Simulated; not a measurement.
Born–Oppenheimer molecular dynamics of ClH$_{5}$OSSn (9 atoms, charge 0, multiplicity 1). It starts at the highest image of a converged band, a first-order saddle point between two minima.

Method: RKS B3LYP/def2-SVP.

```yaml
ensemble: NVE (velocity Verlet)
time_step: 0.5 fs
steps_asked: 200
starting_velocities_drawn_for: 100 K
seed: 3017
```

First frame:

```xyz
9
Properties=species:S:1:pos:R:3
Sn 0.067 -0.177 -0.078
O 0.018 -0.239 2.061
H -0.801 -0.009 2.529
H 1.619 0.190 -0.699
H -0.983 1.197 -0.094
Cl -1.299 -1.672 -1.350
S 1.227 -2.512 1.142
H 0.110 -3.237 0.908
H 0.502 -1.413 2.046
```

Q: What does the run give?

A: All steps were run.

- steps done: 200
- time covered: 100 fs
- mean temperature over the second half: 425 K
- spread of the potential energy over the second half: 5.9 meV per atom
- mean potential energy of the second half above the start: -32.6 meV per atom

The conserved energy stayed within 0.023 meV per atom of its start (net change 0.013 meV per atom), so the integration is sound. The kinetic energy rose, since the run started high on the potential surface and went downhill. It ends in pieces (ClH3OSn + H2S), so much of that is their flight and rotation, not heat. A run of 0.1 ps of so small a system gives no equilibrium averages. The orbitals stay closed-shell, which can raise the energy where a bond breaks towards radicals; this wasn't checked here.

Q: What happens to the structure?

A: Between its relaxed ends the band would form Sn1–S7, O2–H9 and break Sn1–O2, S7–H9. These pairs go: Sn1–S7 2.88 → 3.73 Å, O2–H9 1.27 → 3.03 Å, Sn1–O2 2.14 → 1.94 Å, S7–H9 1.60 → 1.32 Å. In the last frame they stand as before the step (other bonds may differ from the relaxed reactants and products). It ends as ClH3OSn + H2S. Pairs count as bonded within 1.25 times the sum of covalent radii (0.12 Å more for H–H). The details hang on the random start.

Q: How do temperature and energy run in time?

A: 
```
time (fs)  T (K)  potential energy less start (eV)  conserved less start (meV/atom)
      0.0    100                             0.000                             0.00
      3.0     88                             0.011                             0.01
      6.0     92                             0.007                             0.01
      9.0    106                            -0.005                             0.00
     12.0    101                             0.000                             0.02
     15.0    143                            -0.039                             0.00
     18.0    169                            -0.063                             0.00
     21.0    190                            -0.082                             0.01
     24.0    237                            -0.124                            -0.01
     27.0    264                            -0.148                             0.01
     30.0    297                            -0.178                            -0.01
     33.0    301                            -0.181                             0.01
     36.0    331                            -0.209                            -0.02
     39.0    296                            -0.177                             0.02
     42.0    311                            -0.191                            -0.01
     45.0    292                            -0.173                             0.02
     48.0    318                            -0.197                            -0.01
     51.0    327                            -0.205                             0.02
     54.0    371                            -0.245                            -0.02
     57.0    358                            -0.233                             0.01
     60.0    383                            -0.257                            -0.01
     63.0    367                            -0.241                             0.01
     66.0    381                            -0.255                            -0.01
     69.0    380                            -0.253                             0.01
     72.0    397                            -0.269                             0.00
     75.0    399                            -0.271                             0.01
     78.0    433                            -0.301                            -0.01
     81.0    444                            -0.312                             0.01
     84.0    473                            -0.337                             0.00
     87.0    496                            -0.358                            -0.01
     90.0    500                            -0.362                             0.00
     93.0    504                            -0.366                             0.00
     96.0    499                            -0.361                             0.00
     99.0    504                            -0.365                             0.00
```

Run time: 9.9 min on 2 threads of Arm Neoverse V1, with other jobs on the host, peak memory 0.24 GiB.
